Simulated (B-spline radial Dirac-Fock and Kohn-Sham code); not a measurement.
Form factor and incoherent scattering function of Cf

System: the Cf atom, [Rn] 5f10 7s1 7p1 (not the ground configuration).

Input file task.json (cfg lists n, l and occupation; rrms is the nuclear radius in fm):

```json
{"items": [{
  "Z": 98,
  "q": 0,
  "cfg": [[1, 0, 2], [2, 0, 2], [2, 1, 6], [3, 0, 2], [3, 1, 6], [3, 2, 10], [4, 0, 2], [4, 1, 6], [4, 2, 10], [4, 3, 14], [5, 0, 2], [5, 1, 6], [5, 2, 10], [5, 3, 10], [6, 0, 2], [6, 1, 6], [7, 0, 1], [7, 1, 1]],
  "A": 251,
  "rrms": 5.8435,
  "do": ["scatter"],
  "s": [0.0, 0.05, 0.1, 0.15, 0.2, 0.25, 0.3, 0.35, 0.4, 0.45, 0.5, 0.6, 0.7, 0.8, 0.9, 1.0, 1.1, 1.2, 1.4, 1.6, 1.8, 2.0, 2.5, 3.0, 3.5, 4.0, 5.0, 6.0],
  "pz": [0, 0.1, 0.15, 0.21, 0.31, 0.46, 0.67, 0.98, 1.4, 2.1, 3.0, 4.5, 6.5, 9.5, 14.0, 20.0, 30.0, 44.0, 64.0, 93.0, 140.0],
  "hv_scatter": [8047.8, 10000, 17479.3, 30000, 50000, 200000, 500000, 1000000]
}]}
```

Command: `python xray_run.py task.json out`

Calculated with a radial atomic solver, using relativistic Hartree-Fock (Dirac-Fock) wave functions, averaged over the configuration. f₀ is the Fourier transform of the spherical electron density, S the Waller-Hartree incoherent function, and s = sin θ/λ. The electron scattering factor follows from the Mott-Bethe formula f_e = 0.023934 Å⁻¹·(Z − f₀)/s².

| s (Å⁻¹) | f₀ | S | f_e (Å) |
| --- | --- | --- | --- |
| 0 | 98.000 | 0.000 | – |
| 0.05 | 96.162 | 2.287 | 17.594 |
| 0.1 | 92.492 | 5.714 | 13.182 |
| 0.15 | 88.221 | 9.184 | 10.403 |
| 0.2 | 83.541 | 12.435 | 8.652 |
| 0.25 | 78.733 | 15.374 | 7.378 |
| 0.3 | 74.075 | 18.110 | 6.362 |
| 0.35 | 69.740 | 20.726 | 5.521 |
| 0.4 | 65.796 | 23.221 | 4.817 |
| 0.45 | 62.240 | 25.573 | 4.227 |
| 0.5 | 59.034 | 27.785 | 3.730 |
| 0.6 | 53.486 | 31.888 | 2.959 |
| 0.7 | 48.825 | 35.667 | 2.402 |
| 0.8 | 44.838 | 39.157 | 1.988 |
| 0.9 | 41.385 | 42.387 | 1.673 |
| 1 | 38.362 | 45.389 | 1.427 |
| 1.1 | 35.679 | 48.169 | 1.233 |
| 1.2 | 33.259 | 50.708 | 1.076 |
| 1.4 | 28.999 | 55.033 | 0.843 |
| 1.6 | 25.336 | 58.519 | 0.679 |
| 1.8 | 22.218 | 61.477 | 0.560 |
| 2 | 19.658 | 64.131 | 0.469 |
| 2.5 | 15.443 | 69.973 | 0.316 |
| 3 | 13.159 | 74.836 | 0.226 |
| 3.5 | 11.477 | 78.644 | 0.169 |
| 4 | 9.903 | 81.525 | 0.132 |
| 5 | 7.252 | 85.545 | 0.087 |
| 6 | 5.672 | 88.312 | 0.061 |

f₀ starts at the number of electrons, 98, and has fallen to half at s ≈ 0.70 Å⁻¹. The sum of ⟨r²⟩ over the electrons is 117.0 bohr². It fixes the forward electron scattering factor, f_e(0) = (a₀/3)Σ⟨r²⟩ = 20.646 Å.
